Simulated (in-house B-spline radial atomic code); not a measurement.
**Cf3+: [Rn] 5f9**

All numbers are computed (Dirac-Kohn-Sham LC-wPBE, spherical fractional occupations, exact exchange averaged over the configuration; Fermi nucleus of rms radius 5.84348 fm) with a radial B-spline atomic code at the basis-set limit, not measured.

Screening seen three ways: the hydrogenic charge with the same mean radius, Z_r = [3n² - l(l+1)]/(2<r>), the one with the same energy, Z_e = n√(-2ε), and Slater's rules. Values are occupation-weighted means over j. An effective charge above Z reflects the relativistic contraction of the inner shells.

| shell | electrons | ε (eV) | <r> (bohr) | Z_r | Z_e | Slater |
| --- | --- | --- | --- | --- | --- | --- |
| 1s | 2 | -135140 | 0.0124 | 120.94 | 99.66 | 97.70 |
| 2s | 2 | -25893 | 0.05116 | 117.27 | 87.25 | 93.85 |
| 2p | 6 | -21548 | 0.04839 | 103.32 | 79.59 | 93.85 |
| 3s | 2 | -6692.3 | 0.1336 | 101.04 | 66.53 | 86.75 |
| 3p | 6 | -5481 | 0.1382 | 90.46 | 60.21 | 86.75 |
| 3d | 10 | -4310.3 | 0.1278 | 82.15 | 53.40 | 76.85 |
| 4s | 2 | -1791.9 | 0.2887 | 83.13 | 45.90 | 70.25 |
| 4p | 6 | -1390.3 | 0.3112 | 73.91 | 40.43 | 70.25 |
| 4d | 10 | -957.85 | 0.3248 | 64.65 | 33.56 | 58.85 |
| 4f | 14 | -547.78 | 0.3162 | 56.93 | 25.38 | 47.45 |
| 5s | 2 | -434.79 | 0.5904 | 63.52 | 28.26 | 40.35 |
| 5p | 6 | -305.07 | 0.6627 | 55.08 | 23.68 | 40.35 |
| 5d | 10 | -161.14 | 0.7742 | 44.56 | 17.21 | 26.85 |
| 6s | 2 | -89.916 | 1.299 | 41.58 | 15.42 | 12.60 |
| 6p | 6 | -57.356 | 1.583 | 33.47 | 12.32 | 12.60 |
| 5f | 9 | -37.441 | 1.124 | 28.03 | 8.29 | 17.20 |

The least bound orbital is 5f7/2 at -36.69 eV, while the most diffuse is 6p3/2 (<r> = 1.661 bohr against 1.137 bohr): energy order and size order differ.

Spin-orbit splittings of the orbital energies (j = l + 1/2 above j = l - 1/2 when positive): 2p 5265 eV, 3p 1233 eV, 3d 240.6 eV, 4p 331.6 eV, 4d 59.53 eV, 4f 16.32 eV, 5p 84.1 eV, 5d 12.55 eV, 6p 14.21 eV, 5f 1.748 eV.

For the 1s electron the small component carries 14.8 % of the norm, the zero-frequency Breit interaction raises the level by 639.7 eV, self-energy by 455.8 eV, and vacuum polarisation lowers it by 125.3 eV.

The run behind this took 32 s on one thread (processor not recorded).
